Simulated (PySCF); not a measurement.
Cost against size for one kind of job: PBE0-D3(BJ)/def2-SVP geometry optimisation, gas phase in PySCF 2.14.0; work: geometry optimisation from a GFN2-xTB start shaken at random. Hardware: one thread of an Arm Neoverse N1 (shared host). Times come from a shared host and carry two figures at best. Peak memory is the resident size of the whole Python process, interpreter and libraries included.

```tsv
species (SMILES)	atoms	electrons	basis functions	SCF cycles	gradient evaluations	wall time	peak memory
CP1CC1	11	40	95	31	5	?	?
C=C(C)[C@@H]1BCCC1	21	60	177	58	9	?	?
CN[Si@@H](N)c1ccco1	19	76	180	106	15	6.4 min	0.92 GiB
CC1=C[C@@]2(C=C1)C[C@H]2C	21	66	186	38	6	2.6 min	0.84 GiB
CC(C)N1[SiH2]CC[SiH2]1	23	80	195	51	8	?	?
C/C=C\C[SiH2][SiH2]NC	23	80	195	75	12	6.8 min	0.88 GiB
CN([SiH2][SiH3])C1CCC1	23	80	195	59	9	5.5 min	0.92 GiB
```

Q: Estimate the withheld figures.

A: `CP1CC1`: 22 s, 0.39 GiB; `C=C(C)[C@@H]1BCCC1`: 3.7 min, 0.74 GiB; `CC(C)N1[SiH2]CC[SiH2]1`: 5.0 min, 0.89 GiB.

Q: With all rows, how does the wall time grow with the number of basis functions N?

A: A straight line through log(time) against log(N) has slope 3.7 between N = 95 and 195, and the rows scatter about it by a factor of about 1.4 (standard error of the fit). This is a fit to these rows, whose iteration counts differ, not the method's formal scaling.
